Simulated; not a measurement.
Species: Fl. Configuration: [Rn] 5f14 6d10 7s2 7p2 (a chosen configuration; the ground configuration is not known).

All-electron calculation, scalar-relativistic Kohn-Sham, PBEsol, spin-unpolarised, spherical densities, point nucleus. Program: a radial shooting solver on a logarithmic mesh with Libxc functionals.

Energy parts (eV):
part                       energy
total                 -1344914.34
kinetic                1855769.23
electron-nucleus      -3655573.28
Hartree                 473898.35
exchange-correlation    -19008.64

Orbitals (lengths in bohr, moments of r in powers of bohr; <r^-3> diverges for s and p1/2; r(90%) holds 90 % of the orbital's charge):
orbital	occ.	eigenvalue (eV)	<r^-3>	<r>	r(90%)
1s	2	-203850.6	-	0.009357	0.0180
2s	2	-41913.19	-	0.03943	0.0626
2p	6	-30717.68	127200	0.04060	0.0669
3s	2	-11274.08	-	0.1035	0.153
3p	6	-8303.948	33750	0.1145	0.172
3d	10	-6637.079	2865	0.1060	0.164
4s	2	-3250.824	-	0.2209	0.316
4p	6	-2294.211	9878	0.2512	0.362
4d	10	-1660.775	792.4	0.2596	0.382
4f	14	-1081.484	186.0	0.2459	0.373
5s	2	-860.9510	-	0.4346	0.611
5p	6	-541.8674	2866	0.5084	0.719
5d	10	-309.5534	204.2	0.5721	0.823
6s	2	-165.0235	-	0.8771	1.23
5f	14	-98.1922	35.82	0.6729	1.01
6p	6	-77.4471	600.4	1.106	1.57
6d	10	-17.1067	26.17	1.546	2.31
7s	2	-15.8602	-	2.147	3.11
7p	2	-3.2259	40.61	3.590	5.49

The highest occupied level is 7p at -3.226 eV. Summed over all electrons, <r^2> = 93.58 bohr^2, which gives a Langevin (diamagnetic) susceptibility term of -74.1 x 10^-6 cm^3/mol.

The run behind this needed 0.17 s of wall time on one thread (processor not recorded).
